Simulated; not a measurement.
Reactions of C2HClF2Ge, SMILES `C#[C][Ge]([F])([F])[Cl]`.

Calculated with an electronic-structure code (gas phase, PBE0-D4/def2-TZVP geometries, no zero-point term in ΔE). CCSD(T)/CBS adds triple-zeta CCSD(T) − MP2 to the extrapolated MP2 energy (def2 sets, frozen cores). This one scheme is used for every species, atoms too. For atomizations the MP2-based limit and the directly extrapolated one differ by several kJ/mol either way, and by 10 to 25 for some Ge, Se and Sn compounds, so smaller differences from it don't rank the levels. DFT in def2-TZVPP. No spin–orbit coupling; open shells (•) take unrestricted orbitals. Spin–orbit coupling would lower the free atoms: a little for C, Cl, F; clearly for Ge. For Ge, Se outer-core shells are correlated without core-valence functions, so the limit isn't a true one: a few kJ/mol of doubt a bond, and 10 to 20 or more in all where bonds break to atoms. Scalar relativity is left out up to krypton. Each species was taken in one conformer, which may not be the lowest.

```tsv
reaction	revPBE-D4 (kcal/mol)	ωB97M-V (kcal/mol)	MP2/CBS(def2) (kcal/mol)	PBE-D4 (kcal/mol)
`C#[C][Ge]([F])([F])[Cl]` + H₂ → `[F][GeH]([F])[Cl]` + acetylene	-0.7	-2.5	0.1	-2.0
`C#[C][Ge]([F])([F])[Cl]` + H–F → `C#[C][Ge]([F])([F])[F]` + HCl	2.9	1.3	3.4	2.6
`C#[C][Ge]([F])([F])[Cl]` + CH₃OH → `C#COC` + `[F][GeH]([F])[Cl]`	17.8	20.3	24.4	17.1
`C#[C][Ge]([F])([F])[Cl]` + H₂Se → `[F][Ge]([F])([Cl])[SeH]` + acetylene	-12.1	-10.9	-10.9	-12.4
`C#[C][Ge]([F])([F])[Cl]` + H₂S → `C#CS` + `[F][GeH]([F])[Cl]`	9.1	12.3	13.2	8.8
`C#[C][Ge]([F])([F])[Cl]` + H–F → `[F][Ge]([F])([F])[Cl]` + acetylene	-8.2	-10.3	-6.9	-8.7
`C#[C][Ge]([F])([F])[Cl]` + H₂S → `[F][Ge]([F])([SH])[Cl]` + acetylene	-9.4	-8.4	-7.8	-9.5
`C#[C][Ge]([F])([F])[Cl]` → `[F][Ge][Cl]` + `C#CF`	50.6	57.0	66.2	50.8
`C#[C][Ge]([F])([F])[Cl]` → 2 C• + Cl• + 2 F• + Ge• + H•	679.3	680.9	718.4	704.1
`C#[C][Ge]([F])([F])[Cl]` + CH₃OH → `C#[C][Ge]([F])([F])[O]C` + HCl	6.7	5.8	5.2	6.9
```

(1) Give the CCSD(T)/CBS values in the same order. (Estimate.)

Largest T1 diagnostic: 0.014, for `[F][Ge][Cl]`.

## Answers

(1) Computed: -1.5, 2.1, 23.5, -10.4, 13.7, -7.9, -7.6, 61.9, 684.2, 4.6 kcal/mol.

Wall times of runs on species here (2 to 11 atoms): revPBE-D4/def2-TZVPP single point (18 runs), 0.1 to 5.5 s each on 2 to 4 threads, plus one NVIDIA H100 GPU for one of the runs; PBE0-D4/def2-TZVPP single point (18 runs), 0.05 to 20 s each on 2 to 4 threads, plus one NVIDIA H100 GPU for one of the runs; CCSD(T)/def2-TZVPP single point (18 runs), 0.1 s to 3.3 min each on 2 to 4 threads, plus one NVIDIA H100 GPU for one of the runs; PBE0-D4/def2-TZVP vibrational analysis (17 runs), 0.15 s to 2.4 min each on 2 to 4 threads, plus one NVIDIA H100 GPU for one of the runs. They ran on AMD EPYC 7R13 or Arm Neoverse V1 (where recorded). Some hosts and some GPUs were shared, and the program was a development build.
